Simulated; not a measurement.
Ionisation ladder of scandium, from Sc I to Sc XXI. Each ion is in the ground configuration listed by NIST, and IE = E(next ion) - E(this ion), with E = 0 for the bare nucleus. Method: non-relativistic Kohn-Sham, PBE, spin-polarised, spherical densities, point nucleus; open shells are filled with parallel spins first; computed with a radial shooting solver on a logarithmic mesh with Libxc functionals.

species   configuration  E (hartree)  IE, Delta-SCF (eV)  -e(HOMO) (eV)     HOMO  <r> HOMO (bohr)  IE, NIST (eV)       kind  error (eV)
Sc I       [Ar] 3d1 4s2   -760.39089               6.423          3.651    3d up             1.82          6.561       exp.      -0.138
Sc II      [Ar] 3d1 4s1   -760.15484              13.073         10.171    4s up             3.34         12.800       exp.      +0.273
Sc III         [Ar] 3d1   -759.67442              25.237         18.422    3d up             1.56         24.757       exp.      +0.480
Sc IV              [Ar]   -758.74697              73.477         64.573       3p             1.13         73.489       exp.      -0.013
Sc V       [Ne] 3s2 3p5   -756.04675              91.776         82.514  3p down             1.09          91.95  semi-emp.      -0.174
Sc VI      [Ne] 3s2 3p4   -752.67404              110.57         101.12  3p down             1.06         110.68  semi-emp.        -0.1
Sc VII     [Ne] 3s2 3p3   -748.61069              136.86         126.32    3p up             1.02          138.0  semi-emp.        -1.1
Sc VIII    [Ne] 3s2 3p2   -743.58115              158.30         147.50    3p up            0.991          158.1  semi-emp.        +0.2
Sc IX      [Ne] 3s2 3p1   -737.76359              180.02         169.15    3p up            0.965          180.0       exp.        0.0
Sc X           [Ne] 3s2   -731.14785              224.26         213.65       3s            0.931         225.18  semi-emp.        -0.9
Sc XI          [Ne] 3s1   -722.90639              249.92         239.04    3s up            0.912         249.80  semi-emp.        +0.1
Sc XII             [Ne]   -713.72191              686.55         651.66       2p            0.302          687.4       exp.        -0.8
Sc XIII    [He] 2s2 2p5   -688.49155              757.27         721.71  2p down            0.295            758  semi-emp.        -0.4
Sc XIV     [He] 2s2 2p4   -660.66243              828.64         792.95  2p down            0.289            833  semi-emp.        -4.6
Sc XV      [He] 2s2 2p3   -630.21048              928.89         889.54    2p up            0.280            927  semi-emp.        +2.4
Sc XVI     [He] 2s2 2p2   -596.07445              1008.4         968.47    2p up            0.274         1008.6  semi-emp.        -0.2
Sc XVII    [He] 2s2 2p1   -559.01782              1088.1         1048.3    2p up            0.269         1093.5  semi-emp.        -5.4
Sc XVIII       [He] 2s2   -519.02943              1202.0         1171.4       2s            0.308         1213.1  semi-emp.       -11.1
Sc XIX         [He] 2s1   -474.85651              1281.2         1250.2    2s up            0.304         1288.0     theory        -6.8
Sc XX              [He]   -427.77316              5643.8         5516.8       1s           0.0728         5674.9     theory       -31.2
Sc XXI              1s1   -220.36912              5996.5         5866.2    1s up           0.0715         6033.8     theory       -37.2

Reference values: NIST Atomic Spectra Database (exp. = measured, semi-emp. = semi-empirical, theory = theoretical value adopted there). Errors are taken from the NIST values before rounding. The ionisation energy per charge of the ion left behind rises most, in proportion, at Sc XX ([He]), from 67.432 to 282.19 eV. Against the entries that are not theoretical the mean signed error is -0.1 % and the largest +2.1 %. Relativity is left out here; it binds the outer s electron of Sc20+ more strongly by about 36 eV or 0.6 % (one-electron estimate). Open shells are spherical and high-spin; term and fine-structure splittings are not resolved.

Cost: 21 timed runs behind this took 0.03 to 6.9 s of wall time each (median 0.14 s), on one thread (processor not recorded).
